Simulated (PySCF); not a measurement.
BrHg (SMILES [Br][Hg]), doublet, geometry from GFN2-xTB (such geometries of metal compounds can be far from the true shape) (the spin is typed, not shown lowest) (core potentials on Hg); PySCF with B3LYP/def2-SVP, IEF-PCM(2-propanol).

PySCF was given this input:
```python
from pyscf import gto, scf, dft, solvent

mol = gto.M(
    atom='''
Hg   -0.00000000   -0.00000000   -0.91497501
Br    0.00000000    0.00000000    2.09137145
''',
    basis='def2-svp',
    ecp={'Hg': 'def2-svp'},
    spin=1,
    verbose=4,
)

mf = dft.UKS(mol)
mf.xc = 'b3lyp'
mf = mf.PCM()
mf.with_solvent.method = 'IEF-PCM'
mf.with_solvent.eps = 19.264
mf.kernel()
```

**Question.** Write the output that PySCF gives for this input, abridged.

**Answer.** 
```
PySCF version 2.14.0

[INPUT] verbose = 4
[INPUT] num. atoms = 2
[INPUT] num. electrons = 55
[INPUT] charge = 0
[INPUT] spin (= nelec alpha-beta = 2S) = 1
[INPUT] symmetry False subgroup None
[INPUT] Mole.unit = angstrom
[INPUT] Symbol           X                Y                Z      unit          X                Y                Z       unit  Magmom
[INPUT]  1 Hg     0.000000000000   0.000000000000  -0.914975010000 AA    0.000000000000   0.000000000000  -1.729052179721 Bohr   0.0
[INPUT]  2 Br     0.000000000000   0.000000000000   2.091371450000 AA    0.000000000000   0.000000000000   3.952119265235 Bohr   0.0

nuclear repulsion = 123.214024921133
number of shells = 24
number of NR pGTOs = 131
number of NR cGTOs = 64
basis = def2-svp
ecp = {'Hg': 'def2-svp'}

******** <class 'pyscf.solvent._attach_solvent.PCMUKS'> ********
method = PCMUKS
initial guess = minao
damping factor = 0
level_shift factor = 0
DIIS = <class 'pyscf.scf.diis.CDIIS'>
diis_start_cycle = 1
diis_space = 8
diis_damp = 0
SCF conv_tol = 1e-09
SCF conv_tol_grad = None
SCF max_cycles = 50
direct_scf = True
direct_scf_tol = 1e-13
number electrons alpha = 28  beta = 27
XC library pyscf.dft.libxc version 7.1.2
    S. Lehtola, C. Steigemann, M. J. T. Oliveira, and M. A. L. Marques,  SoftwareX 7, 1–5 (2018)
XC functionals = b3lyp
    P. J. Stephens, F. J. Devlin, C. F. Chabalowski, and M. J. Frisch,  J. Phys. Chem. 98, 11623 (1994)
radial grids:
    Treutler-Ahlrichs [JCP 102, 346 (1995); DOI:10.1063/1.469408] (M4) radial grids

becke partition: Becke, JCP 88, 2547 (1988); DOI:10.1063/1.454033
pruning grids: <function nwchem_prune>
grids dens level: 3
symmetrized grids: False
atomic radii adjust function: <function treutler_atomic_radii_adjust>
small_rho_cutoff = 0
******** <class 'pyscf.solvent.pcm.PCM'> (In testing) ********

WARN: PCM is an experimental feature. It is still in testing.
Features and APIs may be changed in the future.

lebedev_order = 29 (302 grids per sphere)
eps = 19.264
frozen = False
Set gradient conv threshold to 3.16228e-05
tot grids = 44168
PCM E_diel = -0.326369191911953
Solvent Energy = -0.326369191911953
init E= -2714.95699091462

PCM E_diel = -0.00330157680760524
Solvent Energy = -0.00330157680760524
cycle= 1 E= -2726.75473234401  delta_E= -11.8  |g|= 1.12  |ddm|=   11

PCM E_diel = -0.114094715222025
Solvent Energy = -0.114094715222025
cycle= 2 E= -2725.44327877621  delta_E= 1.31  |g|= 2.16  |ddm|= 4.59
PCM E_diel = -0.00304216349086522
Solvent Energy = -0.00304216349086522
cycle= 3 E= -2727.37993962649  delta_E= -1.94  |g|= 0.134  |ddm|= 2.41
PCM E_diel = -0.0656823767731699
Solvent Energy = -0.0656823767731699
cycle= 4 E= -2727.37752784947  delta_E= 0.00241  |g|= 0.284  |ddm|= 1.74
PCM E_diel = -0.0479488423458368
Solvent Energy = -0.0479488423458368
cycle= 5 E= -2727.4170774053  delta_E= -0.0395  |g|= 0.139  |ddm|= 0.293
PCM E_diel = -0.0387714206277835
Solvent Energy = -0.0387714206277835
cycle= 6 E= -2727.42724934873  delta_E= -0.0102  |g|= 0.0875  |ddm|= 0.149
PCM E_diel = -0.0273894346837069
Solvent Energy = -0.0273894346837069
cycle= 7 E= -2727.43378503626  delta_E= -0.00654  |g|= 0.0204  |ddm|= 0.208
PCM E_diel = -0.0232687355280888
Solvent Energy = -0.0232687355280888
cycle= 8 E= -2727.43429521066  delta_E= -0.00051  |g|= 0.00235  |ddm|= 0.0854
PCM E_diel = -0.0231547670834216
Solvent Energy = -0.0231547670834216
cycle= 9 E= -2727.43429951562  delta_E= -4.3e-06  |g|= 0.00103  |ddm|= 0.00683
PCM E_diel = -0.0231488715067614
Solvent Energy = -0.0231488715067614
cycle= 10 E= -2727.43430018126  delta_E= -6.66e-07  |g|= 0.000381  |ddm|= 0.00182
PCM E_diel = -0.0231382989178227
Solvent Energy = -0.0231382989178227
cycle= 11 E= -2727.43430027661  delta_E= -9.54e-08  |g|= 0.000117  |ddm|= 0.00101
PCM E_diel = -0.0231462967864151
Solvent Energy = -0.0231462967864151
cycle= 12 E= -2727.43430028671  delta_E= -1.01e-08  |g|= 9.03e-06  |ddm|= 0.000259
PCM E_diel = -0.023145635430127
Solvent Energy = -0.023145635430127
cycle= 13 E= -2727.43430028678  delta_E= -6.46e-11  |g|= 2.95e-06  |ddm|= 2.44e-05
PCM E_diel = -0.023145518372102
Solvent Energy = -0.023145518372102
Extra cycle  E= -2727.43430028678  delta_E= -5.46e-12  |g|= 2.48e-06  |ddm|= 8.22e-06
converged SCF energy = -2727.43430028678  <S^2> = 0.75344102  2S+1 = 2.0034381
```
